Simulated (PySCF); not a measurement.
Species: C6HF5.
Z-matrix (Å and degrees, PBE0-D3(BJ)/def2-TZVP geometry), rows numbered from 1:
```
F 
C   1  1.3278
C   2  1.3805  1  120.07
C   3  1.3804  2  118.78  1  -179.94
F   4  1.3278  3  120.04  2   179.92
C   4  1.3851  3  121.24  2     0.03
F   6  1.3238  4  120.91  3   179.93
C   6  1.3865  4  119.16  3    -0.06
F   8  1.3214  6  119.76  4  -179.98
C   2  1.3851  1  118.69  3  -179.96
F  10  1.3237  2  120.95  1    -0.06
H   3  1.0816  2  120.61  1     0.13
```

NICS = −σ at a ghost point: NICS(0) at the centroid of the ring atoms, NICS(1) 1 Å to either side along the normal of their mean plane, zz for the tensor component along that normal. Level: GIAO B97-2/pcSseg-2 (PySCF, non-relativistic, gas phase) on the PBE0-D3(BJ)/def2-TZVP geometry, one conformer.

Ring bond lengths (Å): C2–C3 1.380, C3–C4 1.380, C4–C6 1.385, C6–C8 1.387, C8–C10 1.387, C10–C2 1.385.

Problem. Give the NICS values of each ring in ppm.

Solution. 
| ring | type | NICS(0) | NICS(1), two faces | NICS(1)zz, two faces | rms pucker (Å) | centre to ring atoms, mean (Å) |
| --- | --- | --- | --- | --- | --- | --- |
| C2–C3–C4–C6–C8–C10 | 6-membered carbocycle; formal bonds all aromatic | -16.6 | -10.7 / -10.7 | -24.3 / -24.3 | 0.00 | 1.38 |

Problem. What can be read from them?

Solution. 
- C2–C3–C4–C6–C8–C10: mean NICS(1)zz -24.3 ppm, shielded, aromatic by this magnetic criterion (flat ring, no four-coordinate atom). NICS(0) lies 6 ppm below the mean NICS(1).

Problem. What does the geometric index give? HOMA = 1 − mean of α(R − Ropt)² over the ring bonds, with Krygowski's 1993 parameters (CC: Ropt 1.388 Å, α 257.7 Å⁻²).

Solution. 
- C2–C3–C4–C6–C8–C10: HOMA 0.99 = 1 − EN − GEO, with mean bond length 1.384 Å, EN = α(Ropt − mean)² = 0.004 and GEO = α × variance = 0.002. The geometric and the magnetic index point the same way.

Problem. What field does 7.05 T along the ring normal induce along that normal at the second NICS(1) probe listed for ring C2–C3–C4–C6–C8–C10, 1 Å off the ring?

Solution. NICSzz × B0 = -24.3 ppm × 7.05 T = -171 μT, against the applied field.

Problem. How shielded are the nuclei of the rings and their hydrogens (means over atoms taken as equivalent)?

Solution. 
| atoms | environment | σ isotropic (ppm) | principal values of the symmetric part, first atom (ppm) |
| --- | --- | --- | --- |
| C2 (×2) | aromatic C–F carbon | 29.4 | -27.5, 23.7, 92.0 |
| C3 | aromatic CH carbon | 80.3 | 16.6, 64.8, 159.4 |
| C6 (×2) | aromatic C–F carbon | 38.7 | 3.9, 15.7, 96.4 |
| C8 | aromatic C–F carbon | 33.2 | -6.5, 9.5, 96.5 |
| H12 | aromatic hydrogen | 24.76 | 21.4, 25.2, 27.6 |

Problem. How do the values depend on the level or the medium?

Solution. 
```tsv
level	NICS(0), C2–C3–C4–C6–C8–C10	mean NICS(1)zz, C2–C3–C4–C6–C8–C10
B97-2/pcSseg-2, gas	-16.6	-24.3
KT3/pcSseg-2, gas	-16.1	-23.1
PBE0/pcSseg-2, gas	-16.6	-24.4
wB97X-D/pcSseg-2, gas	-16.6	-24.6
WP04/pcSseg-2, IEF-PCM chloroform	-16.8	-23.9
wB97X-D/pcSseg-2, IEF-PCM chloroform	-16.7	-24.7
```

The geometry is the same throughout; the continuum's cavity takes Bondi-type radii × 1.2.

Wall time of the runs with 12 atoms in the input: B97-2/pcSseg-2 NMR shielding, 2.7 min; WP04/pcSseg-2 NMR shielding, 2.8 min; KT3/pcSseg-2 NMR shielding, 2.8 min; PBE0/pcSseg-2 NMR shielding, 3.1 min; wB97X-D/pcSseg-2 NMR shielding (2 runs), 3.4 to 3.5 min each. They ran on 2 threads of Intel Xeon at 2.5 GHz. The times give a sense of scale, and aren't a controlled comparison. The machines were shared with other jobs, which can slow a run.
